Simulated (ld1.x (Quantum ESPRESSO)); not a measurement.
## Pseudopotential generation for Bk (Z = 97): RRKJ, LDA (PZ), scalar-relativistic.

- Element: berkelium (Bk)
- Generator: ld1.x (Quantum ESPRESSO) 7.5
- Type: norm-conserving RRKJ (Kleinman–Bylander form)
- Functional: LDA (PZ)
- Relativity: scalar-relativistic
- Frozen core: [Rn]
- Valence charge: 11
- Reference configuration: 5f8 6d1 7s2 7p0
- Partial waves: 7s (bound): rc 3.45 bohr; 6d (bound): rc 3.70 bohr; 5f (bound): rc 1.05 bohr; 7p (bound, empty): rc 4.20 bohr
- Local potential: the p channel
- Core correction: none
- rho0: 0.02

Poles of the logarithmic derivatives, all-electron (AE) and pseudo (PS). s: poles at -0.0, 2.7 (AE) and -0.0, 1.8, 4.2 (PS) Ry. p: poles at -2.0, 0.7, 3.8 (AE) and 0.7, 2.8 (PS) Ry. d: poles at -0.0, 2.0 (AE) and 0.0, 2.6 (PS) Ry. f: poles at -0.6, 1.5, 4.0 (AE) and -0.6, 2.1 (PS) Ry. Test radius 4.57 bohr.

- Cutoffs needed: 160 Ry and 230 Ry (the cutoffs (Ry, on a coarse ladder) from which the occupation-weighted sum of valence levels, in a spherical-Bessel basis at the reference potential, stays within 10 and 1 mRy of its value at 400 Ry)
- Ghost test: no extra level below or beside the all-electron valence levels (s, d, f, p tested) (spherical-Bessel basis up to 400 Ry, 20 bohr box)
- Configuration tests: 1 of 9 tests not solved or not reliable; not counted: 5f9 6d0 7s2 7p0 (spin-polarised) (solver errors, printed error -942 eV)

The run behind this needed 4.1 s (wall time) on one thread (processor not recorded).
